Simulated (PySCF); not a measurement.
HgI₂, charge -1, doublet, at a GFN2-xTB geometry (such geometries of metal compounds can be far from the true shape) (a state made from the parent by changing its charge; the spin is typed, not shown lowest) (core potentials on Hg, I), with bond 3-1 at 3.0 times its length.

Here is a job for PySCF.
```python
from pyscf import gto, scf

mol = gto.Mole()
mol.atom = '''
    Hg    0.695869    0.433146    0.404370
    I    -0.845178    1.799579   -2.032322
    I    -2.007311   -8.226443    3.457114
'''
mol.basis = 'def2-sv(p)'
mol.ecp = {'Hg': 'def2-sv(p)', 'I': 'def2-sv(p)'}
mol.charge = -1
mol.spin = 1
mol.verbose = 4
mol.build()

mf = scf.UHF(mol)
mf.kernel()
mo_i, mo_e, stable_i, stable_e = mf.stability(internal=True, external=True, return_status=True, nroots=6, tol=1e-6)
print('internally stable:', stable_i, ' externally stable:', stable_e)
if not stable_i:
    umf = mf.copy()
    umf.scf_summary = {}
    umf.kernel(umf.make_rdm1(mo_i, mf.mo_occ))
```

Task: Give the <S^2> at the level PySCF with HF/def2-SV(P).

Result: 0.796

Task: Estimate the Mulliken (on the basis functions themselves) charges in atom order that HF/def2-SV(P) returns for this input.

Result: Hg1 0.18, I2 -0.18, I3 -1.00

Task: What total energy does HF/def2-SV(P) give?

Result: -745.9278 Eh

Task: What is the computed HOMO energy (HF/def2-SV(P))?

Result: -2.83 eV

These values belong to the state on which the SCF converged, which isn't shown to be the lowest.
